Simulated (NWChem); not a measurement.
# C$_{2}$H$_{5}$FInN; SMILES of its parts CC#N.[F][InH2]

```xyz
10

In     0.0777    -0.9724     0.0000
H      0.3919    -1.5027     1.6018
H      0.3919    -1.5027    -1.6018
F     -1.5192     0.2622     0.0000
C     -0.3895     3.0508     0.0000
C      0.6321     2.0314     0.0000
N      1.3711     1.1383     0.0000
H     -1.3344     2.4789     0.0000
H     -0.3189     3.6764    -0.9001
H     -0.3189     3.6764     0.9001
```
Atoms are numbered in this order, from 1.

Computed with NWChem. Geometry: optimised at PBE0/def2-SVP. Not confirmed as a minimum by frequencies. def2 effective core potentials on In; no spin-orbit coupling.

For level TPSS/def2-SVP (core potentials):

| Quantity | Result |
|---|---|
| highest occupied level (eV) | -6.61 |
| orbital gap (eV) | 5.02 |
| dipole (D) | 3.13 |

Task: How do the values read with level TPSS/STO-3G (all-electron, non-relativistic) instead?

Result: 
| Quantity | Value |
|---|---|
| highest occupied level (eV) | -1.05 |
| orbital gap (eV) | 1.97 |
| dipole (D) | 3.82 |
